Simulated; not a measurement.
Input:

Input:
```yaml
crystal:
  periodic: [false, false, false]
  atoms:
    - {symbol: Cl, position_ang: [-0.00000000, -0.00000000, -1.77529694]}
    - {symbol: I, position_ang: [0.00000000, 0.00000000, 0.56943487]}
basis:
  gaussian:
    orbitals: def2-TZVP
hamiltonian:
  xc: {name: r2SCAN}
relax: {f_tol: 0.003, max_steps: 100}
```

**Question.** Predict the final energy.

**Answer.** -758.00022 Eh (r2SCAN/def2-TZVP). The basis has 87 functions.
